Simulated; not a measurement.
`NC[CH2][GeH3]` + `[SiH3][SeH]` → `[SiH3][Se][GeH3]` + `CCN`  (ligand exchange at a Ge–C bond)

Program: an electronic-structure code. Geometries: PBE0-D4/def2-TZVP. ΔE: electronic, gas phase. CCSD(T)/CBS adds triple-zeta CCSD(T) − MP2 to the extrapolated MP2 energy (def2 sets, frozen cores). Functionals use def2-TZVPP. B3LYP here is the variant with VWN-RPA as its local correlation; programs differ in this. For Ge, Se outer-core shells are correlated without core-valence functions, which leaves a few kJ/mol of doubt a bond. Scalar relativity is left out up to krypton. One conformer a species, not always the lowest.

```tsv
level	ΔE (kJ/mol)	difference from CCSD(T)/CBS
PBE-D4	-84.0	-4.8
r2SCAN-D4	-84.6	-5.4
PBE0-D4	-85.6	-6.4
ωB97X-V	-80.5	-1.3
ωB97M-V	-81.3	-2.1
PBE	-82.8	-3.6
r2SCAN	-84.6	-5.4
PBE0	-84.6	-5.4
B3LYP	-83.0	-3.8
HF/def2-TZVPP	-88.4	-9.2
MP2/def2-TZVPP	-81.1	-1.9
CCSD/def2-TZVPP	-77.6	1.6
HF/def2-QZVPP	-88.4	-9.2
SCS-MP2/def2-QZVPP	-80.9	-1.7
MP2/CBS(def2)	-82.8	-3.6
CCSD/CBS(def2)	-79.3	-0.1
CCSD(T)/CBS	-79.2	0
```

Largest T1 diagnostic among the species: 0.010.

In def2-TZVPP, CCSD(T) changes the Hartree–Fock value by +10.9 kJ/mol (the triples alone add +0.1 kJ/mol) and MP2 changes it by +7.4 kJ/mol.

CCSD(T)/CBS has its own doubt, a few kJ/mol and more with outer-core shells, so smaller differences from it don't rank the levels.

Wall-clock times of runs on species here (6 to 13 atoms): PBE-D4/def2-TZVPP single point (4 runs), 1.1 to 2.3 s each; PBE0-D4/def2-TZVP vibrational analysis (3 runs), 33 to 96 s each. They ran on 2 to 4 threads of Arm Neoverse V2 or Intel Xeon Platinum 8581C (where recorded). Some hosts were shared, and the program was a development build.
